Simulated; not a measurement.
Two members of one family (Series GaH2X), computed with an electronic-structure code in the gas phase. Binding counts from free atoms in the multiplicity of their measured ground term, without zero-point energy. A dash marks a value that wasn't run or was left out as unsound. The structures are stationary points that may keep the symmetry of their start.

First: GaH2(nPr) (singlet, charge 0, PBE0-D4/def2-SVP geometry).

```xyz
13

Ga    0.2278   -0.2563   -2.3774
H     1.5129   -0.9433   -2.9813
H    -1.1033   -0.2678   -3.2228
C     0.2597    0.5468   -0.5692
C    -0.2081   -0.4337    0.5129
C    -0.1988    0.1660    1.9132
H    -0.3878    1.4404   -0.5614
H     1.2825    0.8911   -0.3400
H     0.4292   -1.3365    0.5073
H    -1.2287   -0.7915    0.2834
H    -0.8617    1.0455    1.9701
H    -0.5371   -0.5588    2.6710
H     0.8133    0.4980    2.1941
```

| level | HOMO (eV) | LUMO (eV) | gap (eV) | vertical IE (eV) | binding per atom (eV) |
| --- | --- | --- | --- | --- | --- |
| PBE-D4/def2-SVP | -6.29 | -2.20 | 4.09 | – | 3.67 |
| PBE-D4/def2-TZVP | -6.33 | -2.24 | 4.09 | 9.30 | 3.65 |
| PBE0-D4/def2-SVP | -7.51 | -1.39 | 6.11 | – | 3.66 |
| PBE0-D4/def2-TZVP | -7.51 | -1.42 | 6.09 | 9.49 | 3.63 |
| r2SCAN0-D4/def2-TZVP | -7.67 | -1.25 | 6.41 | – | 3.60 |

Second: GaH2(iPr) (singlet, charge 0, PBE0-D4/def2-SVP geometry).

```xyz
13

Ga    0.045    0.746   -1.725
H     0.236    2.192   -2.323
H    -0.294   -0.452   -2.701
C     0.175    0.359    0.223
C     1.127   -0.804    0.494
C    -1.220    0.075    0.780
H     0.569    1.264    0.716
H     2.157   -0.595    0.160
H     0.798   -1.726   -0.013
H     1.178   -1.033    1.574
H    -1.177   -0.149    1.862
H    -1.910    0.925    0.657
H    -1.684   -0.802    0.295
```

**Question.** Estimate how these quantities change from the first to the second (second minus first).

**Answer.** 
```csv
level,Δ HOMO (eV),Δ LUMO (eV),Δ gap (eV),Δ vertical IE (eV),Δ binding per atom (eV)
PBE-D4/def2-SVP,0.33,0.01,-0.32,–,0.00
PBE-D4/def2-TZVP,0.32,0.01,-0.31,-0.33,0.00
PBE0-D4/def2-SVP,0.36,0.01,-0.35,–,0.00
PBE0-D4/def2-TZVP,0.35,0.01,-0.34,-0.36,0.00
r2SCAN0-D4/def2-TZVP,0.36,0.00,-0.36,–,-0.01
```

Wall-clock times with 13 atoms in the input: PBE-D4/def2-SVP single point (2 runs), 0.95 to 1.2 s each; PBE0-D4/def2-SVP single point (2 runs), 1.1 to 2 s each; PBE-D4/def2-TZVP single point (5 runs), 1.9 to 4.2 s each; r2SCAN0-D4/def2-TZVP single point (2 runs), 3.5 to 5.5 s each; PBE0-D4/def2-TZVP single point (6 runs), 2.4 to 7.5 s each; PBE0-D4/def2-SVP relaxation (2 runs), 5.5 to 11 s each. They ran on 4 threads of Arm Neoverse V1 or Arm Neoverse V2. Launch command: `dft run in.yaml --threads 4 --pin off --events-out ev --progress --plain --max-ram 3916MiB`. The times give a sense of scale, and aren't a controlled comparison. The hosts were shared with other jobs. The program was a development build.
